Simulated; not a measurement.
A run on `[CH3][Nb]([CH3])([CH3])=[O]` with other settings.

```yaml
crystal:
  periodic: [false, false, false]
  atoms:
    - {symbol: C, position_ang: [-1.710100, 1.173855, -0.071937]}
    - {symbol: Nb, position_ang: [0.222682, 0.270495, -0.336850]}
    - {symbol: C, position_ang: [1.422661, 0.362551, 1.448192]}
    - {symbol: C, position_ang: [0.085087, -1.738216, -1.099428]}
    - {symbol: O, position_ang: [1.051183, 1.159767, -1.509029]}
    - {symbol: H, position_ang: [-2.479998, 0.398165, -0.186605]}
    - {symbol: H, position_ang: [-1.772653, 1.548230, 0.959773]}
    - {symbol: H, position_ang: [-1.934589, 1.994923, -0.753575]}
    - {symbol: H, position_ang: [1.769875, 1.376678, 1.664608]}
    - {symbol: H, position_ang: [0.855962, -0.008883, 2.310938]}
    - {symbol: H, position_ang: [2.308664, -0.271735, 1.321581]}
    - {symbol: H, position_ang: [-0.368043, -2.400356, -0.351242]}
    - {symbol: H, position_ang: [1.070946, -2.132611, -1.364674]}
    - {symbol: H, position_ang: [-0.534576, -1.762161, -2.002952]}
basis:
  gaussian: {orbitals: def2-SVPD}
hamiltonian: {xc: {name: PBEsol}}
output: {forces: true}
```

```sh
$ dft run in.yaml --threads 4 --pin off --events-out ev --progress --plain --max-ram 11315MiB
```

It prints (some lines left out):

```
Functional definition: PBEsol
1545 factors; their error is unknown
mean field evaluation 1: about -6794.7051 eV, gradient 1.1e2 eV
mean field evaluation 2: about -6562.8736 eV, gradient 3.0e2 eV
mean field evaluation 4: about -6821.9893 eV, gradient 2.5e1 eV
mean field evaluation 8: about -6823.0678 eV, gradient 2.3e0 eV
mean field evaluation 16: about -6823.0153 eV, gradient 5.5e-3 eV
mean field -6823.01533987 eV, -250.7411889344 hartree, gradient 6.1e-5 eV, S^2 0.000000; 0 other end points of the search recorded, 0 dependent functions left out
reference -6823.01540808 eV, -250.7411914409 hartree; 24, 24 occupied and 165, 165 virtual orbitals, 1545 factors
Total energy: -6823.01540808 eV, -250.7411914409 hartree
Atom 0 at    -1.710100     1.173855    -0.071937 Å, force     0.604455    -0.226522    -0.144774 eV/Å
Atom 1 at     0.222682     0.270495    -0.336850 Å, force    -0.563045    -0.619339     0.807932 eV/Å
Atom 2 at     1.422661     0.362551     1.448192 Å, force    -0.369951     0.010909    -0.549857 eV/Å
Atom 3 at     0.085087    -1.738216    -1.099428 Å, force     0.048095     0.620761     0.223978 eV/Å
Atom 4 at     1.051183     1.159767    -1.509029 Å, force     0.455565     0.497385    -0.650216 eV/Å
Atom 5 at    -2.479998     0.398165    -0.186605 Å, force    -0.371599    -0.415471    -0.059566 eV/Å
Atom 6 at    -1.772653     1.548230     0.959773 Å, force    -0.007487     0.179322     0.527831 eV/Å
Atom 7 at    -1.934589     1.994923    -0.753575 Å, force    -0.125600     0.461064    -0.378844 eV/Å
Atom 8 at     1.769875     1.376678     1.664608 Å, force     0.199001     0.542764     0.111039 eV/Å
Atom 9 at     0.855962    -0.008883     2.310938 Å, force    -0.312996    -0.196808     0.425409 eV/Å
Atom 10 at     2.308664    -0.271735     1.321581 Å, force     0.464617    -0.327666    -0.080685 eV/Å
Atom 11 at    -0.368043    -2.400356    -0.351242 Å, force    -0.233931    -0.318435     0.403059 eV/Å
Atom 12 at     1.070946    -2.132611    -1.364674 Å, force     0.530162    -0.203662    -0.154706 eV/Å
Atom 13 at    -0.534576    -1.762161    -2.002952 Å, force    -0.317286    -0.004301    -0.480599 eV/Å
Dipole moment:    -0.278810    -0.301270     0.394369 e Å
```

Hardware: 4 threads of an Arm Neoverse V1 on a shared host. Wall time 2.8 s, peak host memory 0.24 GiB.
